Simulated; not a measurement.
Values are calculated unless marked as measured or tabulated.
Problem. Neutral radon, configuration [Rn]. Code: a radial shooting solver on a logarithmic mesh with Libxc functionals. Model: scalar-relativistic Kohn-Sham, r2SCAN, spin-polarised, spherical densities, finite nucleus; meta-GGA in the generalised Kohn-Sham scheme; Fermi nuclear charge, rms radius 5.6915 fm. Some entries of the table are withheld. Estimate them.

orbital,occ.,eigenvalue (hartree),<r> (bohr),<1/r> (bohr^-1)
1s,2,-3626.016,(1),109.2
2s,2,-661.5142,0.06324,25.72
2p,6,-561.0113,0.05800,22.18
3s,2,-162.7199,(2),9.532
3p,6,(3),0.1659,8.514
3d,10,-106.7454,0.1506,7.947
4s,2,(4),0.3565,4.121
4p,6,-29.69896,(5),3.682
4d,10,(6),0.3986,3.318
4f,14,-8.04573,0.4073,2.949
5s,2,-7.53583,0.7712,1.782
5p,6,-4.80234,0.8716,1.539
5d,10,-1.74009,1.077,1.221
6s,2,-0.82767,1.880,0.6905
6p,6,-0.29570,2.466,0.5177

Solution. 
(1) 1s <r> (bohr): 0.01504
(2) 3s <r> (bohr): 0.1630
(3) 3p eigenvalue (hartree): -134.1870
(4) 4s eigenvalue (hartree): -39.07837
(5) 4p <r> (bohr): 0.3813
(6) 4d eigenvalue (hartree): -19.32821

The calculation behind this needed 0.26 s (wall time) on one thread (processor not recorded).
